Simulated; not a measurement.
Program: an electronic-structure code. Geometries: PBE0-D4/def2-TZVP. ΔE: electronic, gas phase. CBS: MP2 limit from def2 TZ/QZ plus the TZ coupled-cluster correction, frozen cores. This one scheme is used for every species. Functionals use def2-TZVPP. B3LYP here is the variant with VWN-RPA as its local correlation; programs differ in this. Triplets are unrestricted, without spin–orbit coupling. For Ti outer-core shells are correlated without core-valence functions, which leaves a few kJ/mol of doubt a bond. Scalar relativity is left out up to krypton. One conformer a species, not always the lowest.

Reaction (formal loss of a carbene): `C[O][Ti]([OH])([F])[F]` → `[CH2]` (triplet) + `[OH][Ti]([OH])([F])[F]`

`C[O][Ti]([OH])([F])[F]`:

Cartesian coordinates in Å:
```
C 1.480 0.987 -0.402
O 0.317 0.278 -0.112
Ti -1.276 -0.374 0.169
O -1.158 -2.043 0.789
F -2.117 0.637 1.347
F -2.180 -0.369 -1.348
H 1.543 1.877 0.230
H 2.354 0.356 -0.216
H 1.480 1.294 -1.452
H -0.442 -2.644 0.996
```

`[CH2]` (triplet):

Z-matrix (Å, degrees):
```
C
H 1 1.079
H 1 1.079 2 134.9
```

`[OH][Ti]([OH])([F])[F]`:

Z-matrix (Å, degrees):
```
Ti
O 1 1.778
F 1 1.760 2 110.8
O 1 1.778 2 107.7 3 121.3
F 1 1.760 2 110.8 3 -117.4
H 2 0.958 1 134.9 3 58.7
H 4 0.958 1 134.9 2 179.9
```

| level | ΔE (kJ/mol) | difference from CCSD(T)/CBS |
| --- | --- | --- |
| PBE-D4 | 406.5 | 8.9 |
| r2SCAN-D4 | 376.6 | -21.0 |
| B3LYP-D4 | 396.8 | -0.8 |
| ωB97X-V | 409.5 | 11.9 |
| ωB97M-V | 398.0 | 0.4 |
| PBE | 401.5 | 3.9 |
| PBE0 | 391.3 | -6.3 |
| HF/def2-TZVPP | 259.6 | -138.0 |
| MP2/def2-TZVPP | 398.1 | 0.5 |
| CCSD/def2-TZVPP | 376.8 | -20.8 |
| HF/def2-QZVPP | 259.7 | -137.9 |
| MP2/def2-QZVPP | 402.9 | 5.3 |
| SCS-MP2/def2-QZVPP | 408.4 | 10.8 |
| HF/CBS(def2) | 259.7 | -137.9 |
| MP2/CBS(def2) | 406.4 | 8.8 |
| CCSD/CBS(def2) | 385.1 | -12.5 |
| CCSD(T)/CBS | 397.6 | 0 |

Largest T1 diagnostic among the species: 0.023, so the coupled-cluster value is less sure than usual.

In def2-TZVPP, CCSD(T) changes the Hartree–Fock value by +129.6 kJ/mol (the triples alone add +12.5 kJ/mol) and MP2 changes it by +138.4 kJ/mol. From PBE to PBE0 (25 % exact exchange), in def2-TZVPP and without D4, ΔE moves by −10.3 kJ/mol. The D4 term adds +7.8 kJ/mol with B3LYP and +4.4 kJ/mol with PBE0; it sums over pairs of atoms, weighted by their polarisabilities, and B3LYP, whose exchange is more repulsive, gets the larger term.

CCSD(T)/CBS has its own doubt, a few kJ/mol and more with outer-core shells, so smaller differences from it don't rank the levels.

Wall times of runs on species here (3 to 10 atoms): PBE0-D4/def2-TZVPP single point (3 runs), 0.5 to 3.6 s each on 2 threads, plus one NVIDIA H100 GPU for one of the runs; wB97X-V/def2-TZVPP single point (3 runs), 0.96 to 9 s each on 2 threads, plus one NVIDIA H100 GPU for one of the runs; CCSD(T)/def2-QZVPP single point, 5.5 s on 2 threads; PBE0-D4/def2-TZVP vibrational analysis (2 runs), 1.9 to 31 s each on 2 threads, plus one NVIDIA H100 GPU for one of the runs. The processor was AMD EPYC 7R13. The hosts and some GPUs were shared, so the times are rough. The program was a development build.
